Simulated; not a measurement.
Relaxation of [C3H11OSi]+ (intended: SMILES C[Si](C)(C)[OH2+]; all coordinates scaled by 1.25). Method: PBE0/def2-TZVP, restricted as run.

Input:
```yaml
crystal:
  periodic: [false, false, false]
  atoms:
    - { symbol: C, position_ang: [-0.0286, 1.9933, -1.352] }
    - { symbol: Si, position_ang: [0.2301, -0.0614, -0.2191] }
    - { symbol: C, position_ang: [-0.7496, -1.9969, -1.1474] }
    - { symbol: C, position_ang: [2.0433, -0.2875, 1.2736] }
    - { symbol: O, position_ang: [-1.5827, 0.2568, 1.6015] }
    - { symbol: H, position_ang: [0.8439, 2.0791, -2.3905] }
    - { symbol: H, position_ang: [0.216, 3.0604, -0.5452] }
    - { symbol: H, position_ang: [-1.2759, 2.142, -1.8745] }
    - { symbol: H, position_ang: [-0.8916, -2.9846, -0.2224] }
    - { symbol: H, position_ang: [0.0205, -2.4999, -2.147] }
    - { symbol: H, position_ang: [-1.9762, -1.75, -1.6817] }
    - { symbol: H, position_ang: [1.8664, -1.3276, 2.1316] }
    - { symbol: H, position_ang: [3.1963, -0.5229, 0.5944] }
    - { symbol: H, position_ang: [2.2455, 0.8348, 2.0181] }
    - { symbol: H, position_ang: [-1.4017, 0.8945, 2.6089] }
    - { symbol: H, position_ang: [-2.7556, 0.1699, 1.3516] }
basis:
  gaussian: { orbitals: def2-TZVP }
hamiltonian:
  xc: pbe0
total_charge: 1
magnetization:
  spin_polarized: false
relax:
  f_tol: 0.004
  max_steps: 150
  escape_saddle: false
```

Output:

```
[...]
these checks for a lower state are left out or cut short: starts, cluster_reference, orbital_swaps, neighbouring_geometries, increment
integrals: 0.16 GiB planned
1443 factors; their error is unknown
mean field: 1.42 GiB planned
mean field -13202.94906672 eV, -485.1994289215 hartree, gradient 1.5e-5 eV, S^2 0.000000; 0 other end points of the search recorded, 0 dependent functions left out
the calculation of the forces begins
reference -13202.94909960 eV, -485.1994301299 hartree; 25, 25 occupied and 202, 202 virtual orbitals, 1443 factors
relax step  11: F+E_penalty+E_count = -13202.94906672 eV  Δ(F+E_penalty+E_count) = -4.291e-2 eV  max|allowed force component| = 7.816e-2 eV/Å  Δτ_max = 0.0836 Å  (29 SCF iters, accepted)
these checks for a lower state are left out or cut short: starts, cluster_reference, orbital_swaps, neighbouring_geometries, increment
integrals: 0.16 GiB planned
1443 factors; their error is unknown
mean field: 1.42 GiB planned
mean field evaluation 96: about -13202.9142 eV, gradient 2.4e0 eV
mean field -13202.95064290 eV, -485.1994868451 hartree, gradient 1.4e-5 eV, S^2 0.000000; 0 other end points of the search recorded, 0 dependent functions left out
the calculation of the forces begins
reference -13202.95067576 eV, -485.1994880528 hartree; 25, 25 occupied and 202, 202 virtual orbitals, 1443 factors
relax step  12: F+E_penalty+E_count = -13202.95064290 eV  Δ(F+E_penalty+E_count) = -1.576e-3 eV  max|allowed force component| = 5.644e-2 eV/Å  Δτ_max = 0.0453 Å  (29 SCF iters, accepted)
these checks for a lower state are left out or cut short: starts, cluster_reference, orbital_swaps, neighbouring_geometries, increment
integrals: 0.16 GiB planned
1443 factors; their error is unknown
mean field: 1.42 GiB planned
mean field -13202.95092417 eV, -485.1994971818 hartree, gradient 1.3e-5 eV, S^2 0.000000; 0 other end points of the search recorded, 0 dependent functions left out
the calculation of the forces begins
reference -13202.95095705 eV, -485.1994983898 hartree; 25, 25 occupied and 202, 202 virtual orbitals, 1443 factors
relax step  13: F+E_penalty+E_count = -13202.95092417 eV  Δ(F+E_penalty+E_count) = -2.813e-4 eV  max|allowed force component| = 1.290e-2 eV/Å  Δτ_max = 0.0140 Å  (29 SCF iters, accepted)
these checks for a lower state are left out or cut short: starts, cluster_reference, orbital_swaps, neighbouring_geometries, increment
integrals: 0.16 GiB planned
1443 factors; their error is unknown
mean field: 1.42 GiB planned
mean field -13202.95097572 eV, -485.1994990763 hartree, gradient 1.3e-5 eV, S^2 0.000000; 0 other end points of the search recorded, 0 dependent functions left out
the calculation of the forces begins
reference -13202.95100860 eV, -485.1995002843 hartree; 25, 25 occupied and 202, 202 virtual orbitals, 1443 factors
relax step  14: F+E_penalty+E_count = -13202.95097572 eV  Δ(F+E_penalty+E_count) = -5.155e-5 eV  max|allowed force component| = 1.959e-3 eV/Å  Δτ_max = 0.0125 Å  (30 SCF iters, accepted)
these checks for a lower state are left out or cut short: starts, cluster_reference, orbital_swaps, neighbouring_geometries, increment
integrals: 0.16 GiB planned
1443 factors; their error is unknown
mean field: 1.42 GiB planned
mean field -13202.95101710 eV, -485.1995005969 hartree, gradient 1.4e-5 eV, S^2 0.000000; 0 other end points of the search recorded, 0 dependent functions left out
the calculation of the forces begins
reference -13202.95104998 eV, -485.1995018052 hartree; 25, 25 occupied and 202, 202 virtual orbitals, 1443 factors
relax step  15: F+E_penalty+E_count = -13202.95101710 eV  Δ(F+E_penalty+E_count) = -4.138e-5 eV  max|allowed force component| = 2.316e-2 eV/Å  Δτ_max = 0.0264 Å  (28 SCF iters, accepted)
these checks for a lower state are left out or cut short: starts, cluster_reference, orbital_swaps, neighbouring_geometries, increment
integrals: 0.16 GiB planned
1443 factors; their error is unknown
mean field: 1.42 GiB planned
mean field evaluation 128: about -13202.9510 eV, gradient 4.4e-3 eV
mean field -13202.95103459 eV, -485.1995012395 hartree, gradient 1.3e-5 eV, S^2 0.000000; 0 other end points of the search recorded, 0 dependent functions left out
the calculation of the forces begins
reference -13202.95106747 eV, -485.1995024478 hartree; 25, 25 occupied and 202, 202 virtual orbitals, 1443 factors
relax step  16: F+E_penalty+E_count = -13202.95103459 eV  Δ(F+E_penalty+E_count) = -1.748e-5 eV  max|allowed force component| = 1.866e-2 eV/Å  Δτ_max = 0.0072 Å  (31 SCF iters, accepted)
these checks for a lower state are left out or cut short: starts, cluster_reference, orbital_swaps, neighbouring_geometries, increment
integrals: 0.16 GiB planned
1443 factors; their error is unknown
mean field: 1.43 GiB planned
mean field -13202.95106230 eV, -485.1995022578 hartree, gradient 1.3e-5 eV, S^2 0.000000; 0 other end points of the search recorded, 0 dependent functions left out
the calculation of the forces begins
reference -13202.95109518 eV, -485.1995034662 hartree; 25, 25 occupied and 202, 202 virtual orbitals, 1443 factors
relax step  17: F+E_penalty+E_count = -13202.95106230 eV  Δ(F+E_penalty+E_count) = -2.771e-5 eV  max|allowed force component| = 9.183e-3 eV/Å  Δτ_max = 0.0188 Å  (30 SCF iters, accepted)
these checks for a lower state are left out or cut short: starts, cluster_reference, orbital_swaps, neighbouring_geometries, increment
integrals: 0.16 GiB planned
1443 factors; their error is unknown
mean field: 1.42 GiB planned
mean field -13202.95106695 eV, -485.1995024287 hartree, gradient 1.3e-5 eV, S^2 0.000000; 0 other end points of the search recorded, 0 dependent functions left out
the calculation of the forces begins
reference -13202.95109983 eV, -485.1995036373 hartree; 25, 25 occupied and 202, 202 virtual orbitals, 1443 factors
relax step  18: F+E_penalty+E_count = -13202.95106695 eV  Δ(F+E_penalty+E_count) = -4.651e-6 eV  max|allowed force component| = 5.348e-3 eV/Å  Δτ_max = 0.0113 Å  (29 SCF iters, accepted)
these checks for a lower state are left out or cut short: starts, cluster_reference, orbital_swaps, neighbouring_geometries, increment
integrals: 0.16 GiB planned
1443 factors; their error is unknown
mean field: 1.42 GiB planned
mean field -13202.95106752 eV, -485.1995024496 hartree, gradient 1.3e-5 eV, S^2 0.000000; 0 other end points of the search recorded, 0 dependent functions left out
the calculation of the forces begins
reference -13202.95110040 eV, -485.1995036581 hartree; 25, 25 occupied and 202, 202 virtual orbitals, 1443 factors
relax step  19: F+E_penalty+E_count = -13202.95106752 eV  Δ(F+E_penalty+E_count) = -5.675e-7 eV  max|allowed force component| = 3.979e-3 eV/Å  Δτ_max = 0.0043 Å  (30 SCF iters, accepted)
integrals: 0.16 GiB planned
1443 factors; their error is unknown
mean field: 1.42 GiB planned
mean field evaluation 160: about -13175.9070 eV, gradient 1.1e2 eV
mean field -13202.95106752 eV, -485.1995024496 hartree, gradient 1.3e-5 eV, S^2 0.000000; 1 other end points of the search recorded, 0 dependent functions left out
the calculation of the forces begins
reference -13202.95110040 eV, -485.1995036581 hartree; 25, 25 occupied and 202, 202 virtual orbitals, 1443 factors
Total energy: -13202.95110040 eV, -485.1995036581 hartree
Atom 0 at    -0.034740     1.535063    -1.029350 Å, force    -0.001207     0.000585     0.000529 eV/Å
Atom 1 at     0.070212    -0.027295    -0.060703 Å, force     0.003067    -0.000618    -0.003346 eV/Å
Atom 2 at    -0.579924    -1.536541    -0.888704 Å, force    -0.000746     0.000155     0.000620 eV/Å
Atom 3 at     1.564080    -0.224020     0.995571 Å, force    -0.000942    -0.000041     0.001214 eV/Å
Atom 4 at    -1.234969     0.181842     1.278005 Å, force    -0.001956     0.001613     0.002177 eV/Å
Atom 5 at     0.702093     1.494496    -1.838859 Å, force     0.000011    -0.000473     0.000348 eV/Å
Atom 6 at     0.198888     2.415767    -0.426472 Å, force    -0.000116     0.000173    -0.000171 eV/Å
Atom 7 at    -1.014222     1.672789    -1.493375 Å, force    -0.000024     0.000435    -0.000131 eV/Å
Atom 8 at    -0.634851    -2.389128    -0.208499 Å, force    -0.000326    -0.000231    -0.000042 eV/Å
Atom 9 at     0.102851    -1.808248    -1.700655 Å, force     0.000296     0.000342     0.000151 eV/Å
Atom 10 at    -1.560623    -1.376901    -1.344550 Å, force     0.000013    -0.000290     0.000166 eV/Å
Atom 11 at     1.489460    -1.088487     1.658683 Å, force     0.000346    -0.000027     0.000553 eV/Å
Atom 12 at     2.430553    -0.383425     0.345105 Å, force    -0.000826     0.000058    -0.000532 eV/Å
Atom 13 at     1.779027     0.667548     1.590504 Å, force    -0.000048    -0.000237     0.000192 eV/Å
Atom 14 at    -1.097837     0.766137     2.037019 Å, force    -0.001520    -0.002202    -0.002795 eV/Å
Atom 15 at    -2.179897     0.100401     1.086179 Å, force     0.003979     0.000758     0.001070 eV/Å
Dipole moment:    -0.559790     0.213411     0.487594 e Å
```

Vibrations at the relaxed geometry, end of the output:

```
Atom 9 at     0.102851    -1.808248    -1.700655 Å, force     0.000312     0.000333     0.000162 eV/Å
Atom 10 at    -1.560623    -1.376901    -1.344550 Å, force     0.000026    -0.000318     0.000150 eV/Å
Atom 11 at     1.489460    -1.088486     1.658683 Å, force     0.000339    -0.000039     0.000540 eV/Å
Atom 12 at     2.430553    -0.383425     0.345105 Å, force    -0.000826     0.000007    -0.000505 eV/Å
Atom 13 at     1.779027     0.667548     1.590504 Å, force    -0.000105    -0.000250     0.000200 eV/Å
Atom 14 at    -1.097837     0.766137     2.037019 Å, force    -0.001551    -0.002232    -0.002725 eV/Å
Atom 15 at    -2.179897     0.100401     1.086179 Å, force     0.003952     0.000766     0.001099 eV/Å
Dipole moment:    -0.559795     0.213412     0.487599 e Å
Vibrations: 74.85 137.25 153.89 157.61 183.06 199.40 229.51 239.49 243.55 317.29 469.37 634.12 656.54 692.05 695.70 726.41 778.27 807.11 846.46 889.21 908.36 1297.44 1297.49 1304.62 1426.66 1428.69 1430.44 1442.55 1443.39 1451.39 1643.25 3048.45 3049.38 3050.88 3124.73 3125.09 3126.78 3145.77 3147.43 3148.29 3754.73 3843.66 cm⁻¹, zero-point energy 3.705305 eV
```

Outcome: the intended bonds are there; minimum. Bonds are judged by distance (1.2 times the sum of covalent radii, 1.32 for bridging hydrogen, 1.5 where pieces are held stiffly; atoms across a flat four-ring of two O, N, S or halogen bridges, and doubly bridged s-block atoms, are not joined).
